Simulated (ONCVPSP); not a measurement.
## Before and after: ONCV potential for americium

ONCVPSP 4.0.1 input, shortened (lines: element, Z, core and valence counts, functional; n l f; lmax; l rc ep ncon nbas qcut; lloc lpopt rc5 dvloc0; l nproj debl; icmod fcfact rcfact), PBE, scalar-relativistic:

```
  Am 95.00   13    5        4      upf
    1    0    2.00
    2    0    2.00
    2    1    6.00
    3    0    2.00
    3    1    6.00
    3    2   10.00
    4    0    2.00
    4    1    6.00
    4    2   10.00
    4    3   14.00
    5    0    2.00
    5    1    6.00
    5    2   10.00
    5    3    6.00
    6    0    2.00
    6    1    6.00
    6    2    1.00
    7    0    2.00
    3
    0    2.60    0.00    5    8    4.50
    1    2.85    0.00    4    6    3.70
    2    3.20    0.00    3    8    4.90
    3    1.20    0.00    4    8    8.80
    4    5    0.85    0.00
    0    2    3.30
    1    1    2.10
    2    1    2.30
    3    2    1.60
    0    0.00    0.00
```

Change: local potential polynomial inside 0.85 bohr (lpopt 5, dvloc0 2.5 Ha).

Cutoffs: the cutoffs (Ha) at which the residual kinetic energy of the hardest occupied pseudo-wave falls to 1 and 0.1 mHa per electron; they do not see the model core or the augmentation charge, which bear on the density cutoff. Errors are all-electron minus pseudo energies relative to the spin-unpolarised reference configuration.

Task: How do hardness, ghosts and transferability respond?

Result: The potential gets neither clearly harder nor softer (172 Ha and 197 Ha → 172 Ha and 197 Ha); both files keep a bound ghost (d, p, s); of the 4 tests that both files solve, the error grows in 1 and shrinks in 3 by more than 15 % and 0.3 meV (median size 10.4 → 6.0 meV).

| quantity | base | changed |
| --- | --- | --- |
| cutoff, loose | 172 Ha | 172 Ha |
| cutoff, tight | 197 Ha | 197 Ha |
| bound ghosts | s, p, d | s, p, d |
| GHOST(+) flags under 300 eV | s at 47.9 eV | s at 59.3 eV |
| error for 5f7 6s2 6p6 6d0 7s2, meV [ΔE -2.65 eV] | +1.9 | -2.6 |
| error for 5f7 6s2 6p6 6d0 7s1, meV [ΔE 3.74 eV] | +8.9 | +4.2 |
| error for 5f7 6s2 6p6 6d0 7s0, meV [ΔE 15.62 eV] | +18 | +13 |
| error for 5f7 6s2 6p6 6d0.5 7s1.5, meV [ΔE -1.29 eV] | +12 | +7.7 |
| s: phases at 2.64 bohr within 0.05 rad from the reference energy up to (Ha; the scan ends near 5) | 1.5 | 1.9 |
| p: phases at 2.89 bohr within 0.05 rad from the reference energy up to (Ha; the scan ends near 5) | -0.1 | -0.1 |
| d: phases at 3.25 bohr within 0.05 rad from the reference energy up to (Ha; the scan ends near 5) | 0.8 | 0.8 |
| f: phases at 1.22 bohr within 0.05 rad from the reference energy up to (Ha; the scan ends near 5) | to the end of the scan | to the end of the scan |

 A true bound ghost makes a file unfit for plane-wave use even where its test errors are small: the radial tests pick states by their node count and pass the ghost by.

The phases are scanned on a grid, which can step over a narrow ghost, so a range of agreement may be shorter than given.

Of two timed runs behind this, the shorter took 6.2 s of wall time and the longer 6.7 s, on one thread (processor not recorded).
